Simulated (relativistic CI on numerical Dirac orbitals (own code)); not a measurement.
**Energy levels of Hs100+**

Calculated at this level of theory: Dirac-Coulomb-Breit CI, orbitals from a KLI potential per configuration, model QED (radiative potential, 1s self-energy scaled to tabulated hydrogen-like ionisation energies), unscaled Slater integrals (own radial code, finite nucleus).

CI space (outside the closed core 1s2): 2s²2p⁴, 2s2p⁵, 2p⁶, 2s²2p³3s, 2s²2p³3p, 2s²2p³3d, 2p⁵3s, 2p⁵3p, 2s2p⁴3s, 2p⁵3d, 2s2p⁴3p, 2s²2p³4s, 2s²2p³4p, 2s2p⁴3d, 2s²2p³4d, 2s²2p²3s². Levels of other configurations are missing.

```tsv
No.	Configuration	Term	J	E (Ry)	%	Lifetime (s)	jj configuration (%)
41	2s²2p³3p	³D	1	1990.42	74	5.78e-14	2p1/2 2p3/2^2 3p1/2 (100)
42	2s²2p³3p	³P	0	1998.59	66	2.95e-14	2p1/2 2p3/2^2 3p1/2 (99)
43	2s2p⁴3s	⁵P	3	2013.27	67	2.00e-15	2s 2p3/2^2 3s (100)
44	2s2p⁴3s	³P	2	2017.69	56	5.00e-16	2s 2p3/2^2 3s (99)
45	2s2p⁴3s	³S	1	2027.92	66	6.43e-16	2s 2p3/2^2 3s (99)
46	2s2p⁴3s	¹P	1	2029.04	37	3.32e-16	2s 2p3/2^2 3s (99)
47	2s2p⁴3p	³D°	3	2030.23	41	3.04e-16	2s 2p3/2^2 3p1/2 (100)
48	2s2p⁴3s	³P	2	2030.62	59	6.95e-16	2s 2p3/2^2 3s (99)
49	2s2p⁴3p	⁵P°	2	2030.74	28	6.84e-16	2s 2p3/2^2 3p1/2 (100)
50	2s2p⁴3s	¹S	0	2033.79	65	7.02e-16	2s 2p3/2^2 3s (98)
51	2s2p⁴3p	³P°	1	2044.38	49	2.56e-16	2s 2p3/2^2 3p1/2 (99)
52	2s²2p³4p	³D	3	2044.71	52	5.31e-15	2p3/2 4p3/2 (100)
53	2s2p⁴3p	³D°	2	2044.72	30	3.02e-16	2s 2p3/2^2 3p1/2 (98)
54	2s2p⁴3p	³P°	1	2044.76	33	2.24e-16	2s 2p3/2^2 3p1/2 (99)
55	2s2p⁴3p	³P°	0	2044.88	77	1.39e-15	2s 2p3/2^2 3p1/2 (99)
56	2s²2p³4p	³P	1	2044.95	33	6.22e-15	2p3/2 4p3/2 (99)
57	2s²2p³4p	³P	2	2046.21	46	4.60e-15	2p3/2 4p3/2 (99)
58	2s²2p³4p	³P	0	2047.67	66	3.72e-15	2p3/2 4p3/2 (98)
59	2s²2p³4d	³D°	2	2050.00	33	1.77e-15	2p3/2 4d3/2 (98)
60	2s²2p³4d	³F°	3	2050.17	27	1.47e-15	2p3/2 4d3/2 (100)
61	2s²2p³4d	³D°	1	2050.50	37	1.26e-15	2p3/2 4d3/2 (99)
62	2s²2p³4d	³P°	0	2050.89	66	1.95e-15	2p3/2 4d3/2 (99)
63	2s²2p³4d	³F°	4	2066.58	52	1.38e-15	2p3/2 4d5/2 (100)
64	2s²2p³4d	³D°	2	2067.10	34	4.20e-16	2p3/2 4d5/2 (100)
65	2s²2p³4d	³D°	3	2067.65	49	2.23e-16	2p3/2 4d5/2 (100)
66	2s²2p³4d	¹P°	1	2068.40	31	3.02e-16	2p3/2 4d5/2 (100)
67	2s²2p³3p	⁵P	3	2175.75	55	8.77e-15	2p1/2 2p3/2^2 3p3/2 (100)
68	2s²2p³3p	³P	0	2175.89	100	8.47e-15	2p1/2 2p3/2^2 3p3/2 (100)
69	2s²2p³3p	³P	2	2176.01	40	8.86e-15	2p1/2 2p3/2^2 3p3/2 (100)
70	2s²2p³3p	³F	4	2176.63	100	8.74e-15	2p1/2 2p3/2^2 3p3/2 (100)
71	2s²2p³3p	¹P	1	2176.77	56	8.96e-15	2p1/2 2p3/2^2 3p3/2 (100)
72	2s²2p³3p	³D	3	2176.84	73	9.12e-15	2p1/2 2p3/2^2 3p3/2 (100)
73	2s²2p³3p	³P	1	2182.69	80	7.59e-15	2p1/2 2p3/2^2 3p3/2 (100)
74	2s²2p³3p	¹D	2	2183.20	52	7.57e-15	2p1/2 2p3/2^2 3p3/2 (100)
75	2s²2p³3p	³D	2	2186.46	43	8.59e-15	2p1/2 2p3/2^2 3p3/2 (100)
76	2s²2p³3p	³P	1	2186.59	53	9.28e-15	2p1/2 2p3/2^2 3p3/2 (100)
77	2s²2p³3d	³F°	2	2190.93	41	9.67e-16	2p1/2 2p3/2^2 3d3/2 (100)
78	2s²2p³3d	³G°	3	2190.97	43	5.75e-16	2p1/2 2p3/2^2 3d3/2 (100)
79	2s²2p³3d	⁵D°	1	2191.04	48	7.60e-16	2p1/2 2p3/2^2 3d3/2 (100)
80	2s²2p³3d	⁵D°	0	2191.25	55	4.41e-16	2p1/2 2p3/2^2 3d3/2 (100)
81	2s²2p³3d	³G°	4	2191.28	50	1.45e-14	2p1/2 2p3/2^2 3d3/2 (100)
82	2s²2p³3d	³F°	3	2192.94	37	1.05e-16	2p1/2 2p3/2^2 3d3/2 (100)
83	2s²2p³3d	³D°	2	2193.45	42	9.77e-17	2p1/2 2p3/2^2 3d3/2 (100)
84	2s²2p³3d	³P°	1	2193.99	48	8.67e-17	2p1/2 2p3/2^2 3d3/2 (100)
85	2s²2p³3d	³F°	2	2199.70	73	1.80e-15	2p1/2 2p3/2^2 3d3/2 (100)
```

Energies count from the lowest computed level; ° marks odd parity; lifetimes are radiative, by E1, M1, E2, M2 decay to levels of this space only. Filled j subshells are mostly left out of the jj labels.

The mean weight of the leading LS term, summed over parents, in these 45 levels is 53 %, and that of the leading jj configuration (from the same eigenvectors) 100 %, so jj coupling describes them better and the LS labels are nominal.

At this charge energies of transitions that change n are usually good to better than 1 %, and those within a shell (Δn = 0) to a few per cent.

LS names give the leading component of a level, which can be under half, so a name can repeat, a term be missing and a line seem to break the LS rules.

Timing: the calculation behind this took 2.1 s on one thread (processor not recorded).
